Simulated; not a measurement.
Results of a calculation; reference values are marked as such.
Correlation energies from several functionals, in hartree. Species: Au [Xe] 4f14 5d10 6s1; Fr [Rn] 7s1; Mo+ [Kr] 4d5; Hg+ [Xe] 4f14 5d10 6s1. Level of theory: non-relativistic Kohn-Sham, r2SCAN, spin-polarised, spherical densities, point nucleus; meta-GGA in the generalised Kohn-Sham scheme (a radial shooting solver on a logarithmic mesh with Libxc functionals). Every spin shell is full or empty, so the densities are truly spherical. Functionals are evaluated on that one density, not self-consistently.

functional       Au       Fr      Mo+      Hg+
PW92        -8.2060  -9.0772  -3.7995  -8.2795
VWN5        -8.2397  -9.1130  -3.8171  -8.3135
PZ          -8.2120  -9.0878  -3.7920  -8.2856
Chachiyo    -8.1150  -8.9806  -3.7433  -8.1889
PBE         -4.8364  -5.3699  -2.0767  -4.8803
PBEsol      -5.4120  -6.0043  -2.3603  -5.4586
LYP         -4.2842  -4.7025  -1.9988  -4.3124
P86         -5.4322  -6.0379  -2.3520  -5.4779
PW91        -5.1861  -5.7571  -2.2497  -5.2340
revTPSS     -4.8744  -5.4116  -2.1024  -4.9168
SCAN        -4.8727  -5.3937  -2.0712  -4.9069
r2SCAN      -4.8861  -5.4138  -2.0857  -4.9204
B95         -5.9819  -6.6735  -2.5011  -6.0464
Tao-Mo      -4.7273  -5.2502  -1.9950  -4.7714

Timing: 4 timed runs behind this needed 0.29 to 0.5 s of wall time each, on one thread (processor not recorded).
